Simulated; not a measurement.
RuC₄Br₂O₄⁻, that is cis-RuBr2(CO)4 with one electron more. The state is a doublet with charge -1. Geometry PBE-D4/def2-SVP, that of the neutral singlet; atoms count from 1.

| atom | x (Å) | y (Å) | z (Å) |
| --- | --- | --- | --- |
| Ru1 | 0.1001 | -0.0281 | -0.0745 |
| Br2 | 1.0163 | -2.2088 | -1.0878 |
| C3 | -0.5091 | 1.6296 | 0.6352 |
| O4 | -0.8715 | 2.6382 | 1.0612 |
| Br5 | 1.9852 | 1.3573 | -1.1465 |
| C6 | -1.2577 | -1.1277 | 0.6803 |
| O7 | -2.0768 | -1.8012 | 1.1339 |
| C8 | 1.4135 | -0.3621 | 1.3473 |
| O9 | 2.2275 | -0.5704 | 2.1270 |
| C10 | -0.7857 | 0.1833 | -1.8149 |
| O11 | -1.2416 | 0.2899 | -2.8611 |

In the def2 sets Ru takes a core potential; there is no spin–orbit coupling. The highest occupied level of the charge -1 doublet lies above zero (up to 0.19 eV). By energy differences its removal costs 1.33 eV (vertical, to the charge 0 singlet, at PBE0-D4/def2-TZVP); self-interaction error and the lack of diffuse functions both raise the level.

(1) Estimate the Mulliken populations from the PBE0/def2-TZVP orbitals of the program.

(2) Where does the spin sit?

(3) And the Mayer bond orders between bonded heavy atoms (over 0.3)?

## Answers

(1) 
| atom | charge (e) | spin (α − β) | d electrons |
| --- | --- | --- | --- |
| Ru1 | 0.13 | 0.24 | 6.63 |
| Br2 | -0.46 | 0.13 | – |
| C3 | 0.07 | 0.05 | – |
| O4 | -0.13 | 0.00 | – |
| Br5 | -0.46 | 0.13 | – |
| C6 | 0.07 | 0.05 | – |
| O7 | -0.13 | 0.00 | – |
| C8 | 0.09 | 0.15 | – |
| O9 | -0.13 | 0.05 | – |
| C10 | 0.09 | 0.15 | – |
| O11 | -0.13 | 0.05 | – |
Mulliken values and Mayer orders depend strongly on the basis.

(2) Summed by element: Ru 0.24, Br 0.27, C 0.39, O 0.10, of 1 unpaired in all. Largest on single atoms: Ru1 0.24, C8 0.15, C10 0.15.

(3) Ru1–Br2 0.78 (2.57 Å); Ru1–C3 1.08 (1.90 Å); Ru1–Br5 0.78 (2.57 Å); Ru1–C6 1.08 (1.90 Å); Ru1–C8 0.95 (1.96 Å); Ru1–C10 0.95 (1.96 Å); C3–O4 2.21 (1.15 Å); C6–O7 2.21 (1.15 Å); C8–O9 2.23 (1.15 Å); C10–O11 2.23 (1.15 Å).
